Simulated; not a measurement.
Reactions of CH$_{5}$ClGe, SMILES `Cl[CH2][GeH3]`.

Isolated molecules relaxed with PBE0-D4/def2-TZVP; ΔE leaves out vibrations. CCSD(T)/CBS is the MP2 limit (def2-TZVPP, def2-QZVPP) plus CCSD(T) − MP2 in def2-TZVPP, frozen cores. This one scheme is used for every species. Functionals use def2-TZVPP. B3LYP here is the variant with VWN-RPA as its local correlation; programs differ in this. For Ge outer-core shells are correlated without core-valence functions, which leaves a few kJ/mol of doubt a bond. Scalar relativity is left out up to krypton. One conformer a species, not always the lowest.

| reaction | PBE-D4 (kJ/mol) | B2PLYP (kJ/mol) | B3LYP-D4 (kJ/mol) | ωB97X-V (kJ/mol) |
| --- | --- | --- | --- | --- |
| `Cl[CH2][GeH3]` + `FCCCl` → `FC[CH](Cl)[GeH3]` + `CCl` | -1 | 3 | 0 | 1 |
| `Cl[CH2][GeH3]` + `NC#CO` → `NC#C[O][GeH3]` + `CCl` | -48 | -59 | -57 | -55 |
| `Cl[CH2][GeH3]` + `C1=C[SiH2]1` → `ClCC1=C[SiH2]1` + GeH₄ | -5 | 0 | -4 | -1 |
| `Cl[CH2][GeH3]` + H–F → `F[CH2][GeH3]` + HCl | 32 | 31 | 29 | 29 |
| `Cl[CH2][GeH3]` + H–F → `[F][GeH3]` + `CCl` | -72 | -84 | -82 | -83 |
| `Cl[CH2][GeH3]` + H₂ → GeH₄ + `CCl` | -41 | -48 | -45 | -46 |
| `Cl[CH2][GeH3]` + `C1=CN1` → `[GeH3][N]1C=C1` + `CCl` | -7 | -10 | -10 | -5 |
| `Cl[CH2][GeH3]` + `CCOC(=O)CC` → `CCOC(=O)CCCCl` + GeH₄ | 5 | 8 | 4 | 2 |
| `Cl[CH2][GeH3]` + `OBCCl` → `O[B]([GeH3])CCl` + `CCl` | -4 | 4 | 0 | 2 |
| `Cl[CH2][GeH3]` + `N[SiH3]` → `[SiH3]N[CH2][GeH3]` + HCl | 14 | 18 | 13 | 15 |

(1) Give the CCSD(T)/CBS values in the same order. (Best estimate.)

Largest T1 diagnostic: 0.013, for `CCOC(=O)CC`.

Answers

(1) Computed: 0, -51, 4, 43, -67, -39, -5, 7, 2, 16 kJ/mol.

Wall-clock times of runs on species here (2 to 20 atoms): PBE-D4/def2-TZVPP single point (22 runs), 0.1 to 8.5 s each on 2 to 4 threads, plus one NVIDIA H100 GPU for 2 of the runs; PBE0-D4/def2-TZVP vibrational analysis (16 runs), 0.15 s to 2.6 min each on 2 to 4 threads. They ran on various AMD EPYC, Arm Neoverse and Intel Xeon processors (where recorded). Some hosts and some GPUs were shared, so the times are rough. The program was a development build.
